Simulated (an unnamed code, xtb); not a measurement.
# Relative energy of two conformers of C2H3F2I

We compare a, `FC(F)CI`, a singlet, with b, `FC(F)CI`, a singlet. Both are isolated molecules in the gas phase, relaxed with PBE0-D3(BJ)/def2-SVP.

a (Å):

```yaml
atoms:
  - { symbol: C, position_ang: [0.5841, -0.1995, 0.9660] }
  - { symbol: C, position_ang: [-0.5726, -0.6929, 1.7993] }
  - { symbol: F, position_ang: [0.1436, 0.4690, -0.1151] }
  - { symbol: F, position_ang: [1.2722, -1.2814, 0.5318] }
  - { symbol: I, position_ang: [-1.7010, 0.9094, 2.6624] }
  - { symbol: H, position_ang: [1.2750, 0.4533, 1.5277] }
  - { symbol: H, position_ang: [-1.2551, -1.2782, 1.1698] }
  - { symbol: H, position_ang: [-0.2045, -1.3098, 2.6274] }
```

b (Å):

```xyz
8

C    -0.2005    1.1649    0.0710
C    -1.4169    1.0949   -0.8142
F    -0.5460    1.3017    1.3645
F     0.5547    0.0575   -0.0498
I    -2.7026   -0.5604   -0.3583
H     0.4198    2.0373   -0.2137
H    -2.0172    2.0057   -0.6990
H    -1.1120    0.9825   -1.8619
```

Energies in hartree; the thermal terms are from PBE0-D3(BJ)/def2-SVP harmonic frequencies (ideal gas, rigid rotor, one conformer each, 400 K, 1 atm) and include the zero-point energy:

|  | a | b |
| --- | --- | --- |
| E, CCSD(T)/def2-SVP | −573.600361 | −573.599595 |
| E, MP2/def2-SVP | −573.549657 | −573.548875 |
| E, MP2/def2-TZVPP | −574.468880 | −574.467537 |
| zero-point energy | 0.051328 | 0.051351 |
| H(400 K) − E | 0.061033 | 0.060981 |
| G(400 K) − E | 0.006637 | 0.006726 |

Q: Correct the CCSD(T) difference for the basis set by the MP2 change, then work out ΔE, ΔE₀, ΔH and ΔG for a → b in kcal/mol (1 Eh = 627.51 kcal/mol) and the equilibrium ratio [b]/[a].

A: 1. Differences b − a: CCSD(T) +0.000766, MP2 in the small set +0.000782, MP2 in the large set +0.001343 Eh.
2. ΔE = +0.000766 + (+0.001343 − (+0.000782)) = +0.001327 Eh = +0.83 kcal/mol.
3. ΔE₀ = ΔE + ΔZPE = +0.001327 + (+0.000023) Eh = +0.85 kcal/mol.
4. ΔH = ΔE + (−0.000052) Eh = +0.80 kcal/mol.
5. ΔG = ΔE + (+0.000089) Eh = +0.89 kcal/mol, so ΔS = (ΔH − ΔG)/T = −0.9 J/(mol K).
6. kT = 1.2667 mEh, so K = [b]/[a] = exp(−ΔG/kT) = exp(−1.12) ≈ 0.33.

The two are too close for this level to say which is favoured. An error of 1 kcal/mol in ΔG would change K by a factor of 3.5. Mirror images and further conformers aren't counted.

Other levels gave ΔE = +0.3 (PBE0-D3(BJ)/def2-SVP); +0.5 (HF/def2-SVP); +0.5 (MP2/def2-SVP); +0.5 (CCSD(T)/def2-SVP) kcal/mol. The correlated steps freeze 8 core orbitals; the filled d shell of I is correlated, in a basis made for valence electrons. Atoms past krypton carry core potentials in the def2 sets, without spin–orbit terms. Programs: unnamed code.

Hardware: 14 runs behind this (inputs of 8 atoms), on one thread of Intel Xeon at 2.5 GHz (Skylake/Cascade Lake). The unnamed code was a development build.
